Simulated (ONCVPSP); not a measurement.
Se: excitation energies, all-electron against ONCV

selenium (Se), optimised norm-conserving Vanderbilt (ONCV), made with ONCVPSP 4.0.1 (PBE, scalar-relativistic). Core [Ar] 3d10, reference 4s2 4p4. Waves: 4s: rc 1.65 bohr, ncon 3, nbas 8, qcut 3.4 1/bohr, 2 projectors, debl 1.3 Ha; 4p: rc 1.80 bohr, ncon 4, nbas 8, qcut 5.1 1/bohr, 1 projector; d scattering state at 0.32 Ha: rc 1.45 bohr, ncon 3, nbas 6, qcut 7 1/bohr, 2 projectors, debl 3.6 Ha. Local part: polynomial inside 1.20 bohr (lpopt 5, dvloc0 -1 Ha). Core correction: Teter function, fcfact 2, rcfact 1.45.

Energies are relative to the spin-unpolarised reference configuration 4s2 4p4; without spin polarisation the order of configurations can differ from experiment.

| valence configuration | charge | ΔE all-electron (eV) | error AE − PS (meV) |
| --- | --- | --- | --- |
| 4s2 4p3 | +1 | 10.845 | -1.9 |
| 4s2 4p2 | +2 | 31.194 | -15 |
| 4s2 4p1 | +3 | 62.062 | -71 |
| 4s1 4p5 | 0 | 10.882 | -13 |

Levels in the configuration 4s1 4p5:

```json
{"level": "4s", "all-electron (eV)": "-18.113", "pseudo (eV)": "-18.141"}
{"level": "4p", "all-electron (eV)": "-7.128", "pseudo (eV)": "-7.126"}
```

Note: no bound ghost flagged; GHOST(+) flagged for d at 3.2 eV, s at 62.8 eV.

Cost: the ONCVPSP run behind this took 3.8 s of wall time on one thread (processor not recorded). Command: `oncvpsp.x < Se.dat > Se.out`.
